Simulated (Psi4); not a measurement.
Input for Psi4:
```
memory 2 GB

molecule mol {
0 2
Cl   -0.000000   -0.000000   -0.492816
O     0.000000    0.000000    1.047235
}

set {
  basis def2-svp
  reference uks
}

energy('tpss')
print_variables()
```

What does this run give for the <S^2>, number of basis functions?


```
Property                   Value
-------------------------  -----
<S^2>                      0.752
number of basis functions     32
```

These values belong to the state on which the SCF converged, which isn't shown to be the lowest.
